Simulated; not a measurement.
The numbers below are computed, except where a source is named.
Initial-state core-level shifts of the californium ion Cf+ when its valence configuration changes from [Rn] 5f10 7s1. Code: a radial shooting solver on a logarithmic mesh with Libxc functionals. Model: Dirac Kohn-Sham, PBE, spin-unpolarised, spherical densities, finite nucleus; open shells fill j = l - 1/2 first; Fermi nuclear charge, rms radius 5.84 fm (estimated from 0.836 A^(1/3) + 0.57 fm). Shifts are changes of the shell-averaged eigenvalues in eV (positive: less bound); the change of the density at the nucleus, which sets a Mossbauer isomer shift, is in e/bohr^3, on a base of 1.028e+07.

valence,2s,3p,4p,6p,density at nucleus
5f9.5 7s1.5,-3.089,-3.227,-3.221,-2.036,+243
5f9 6d1 7s1,-4.886,-5.209,-5.190,-2.692,+171
5f8 6d1 7s2,-11.817,-12.505,-12.432,-6.831,+748
5f10 7p1,-1.114,-1.104,-1.108,-1.124,-248
5f8 6d2 7s1,-10.113,-10.830,-10.764,-5.280,+364
5f11,+5.203,+5.420,+5.429,+3.659,-382
5f9 7s1 7p1,-7.504,-7.792,-7.774,-5.202,+243
5f10 7s0.5 7p0.5,-0.562,-0.557,-0.559,-0.568,-122
5f9.5 7s0.5 7p1,-4.191,-4.322,-4.319,-3.129,-19

Cost: 10 timed runs behind this took 0.19 to 0.22 s of wall time each (median 0.21 s), on one thread (processor not recorded).
